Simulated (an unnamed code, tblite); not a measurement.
Series ZrCl3X: gap (eV) at several levels, gas phase, relaxed structures; the unnamed code, xTB through tblite. Core potentials for Zr in the def2 sets, no spin–orbit coupling. Names give formal oxidation states. The structures are stationary points that may keep the symmetry of their start.

| species | state | geometry | GFN2-xTB | PBE-D4/def2-TZVP | r2SCAN-D4/def2-TZVPD | PBE0-D4/def2-TZVP | PBE0-D4/def2-TZVPD |
| --- | --- | --- | --- | --- | --- | --- | --- |
| ZrFCl3 (ZrCl3F) | singlet | PBE0-D4/def2-SVP | 3.06 | 5.04 | 5.52 | 7.20 | 7.17 |
| ZrHCl3 | singlet | r2SCAN-D4/def2-SVP | 2.66 | 4.21 | 4.72 | 6.47 | 6.45 |
| Zr(OH)Cl3 (ZrCl3OH) | singlet | PBE-D4/def2-SVP | 3.16 | 5.07 | 5.54 | 7.22 | 7.18 |
| Zr(NH2)Cl3 (ZrNCl3H2) | singlet | PBE-D4/def2-SVP | 2.35 | 3.91 | 4.36 | 6.11 | 6.08 |
| ZrMeCl3 (CH3Cl3Zr) | singlet | PBE-D4/def2-SVP | 2.38 | 4.08 | 4.53 | 6.27 | 6.24 |

Task: Estimate the column for PBE-D4/def2-TZVPD.

Result: ZrFCl3 (ZrCl3F) 5.02; ZrHCl3 4.18; Zr(OH)Cl3 (ZrCl3OH) 5.03; Zr(NH2)Cl3 (ZrNCl3H2) 3.89; ZrMeCl3 (CH3Cl3Zr) 4.05.

Over the 5 species that have every level, the mean is 2.72 at GFN2-xTB, 4.46 at PBE-D4/def2-TZVP, 4.43 at PBE-D4/def2-TZVPD, 4.93 at r2SCAN-D4/def2-TZVPD, 6.65 at PBE0-D4/def2-TZVP, 6.63 at PBE0-D4/def2-TZVPD. Orbital gaps grow with the share of exact exchange and aren't one observable across functionals.

Cost: on Arm Neoverse V1 or Arm Neoverse V2, r2SCAN-D4/def2-SVP relaxation in the unnamed code (5 atoms), 17 s on 4 threads. Time covers all that its run computed. The hosts were shared with other jobs. The unnamed code was a development build.
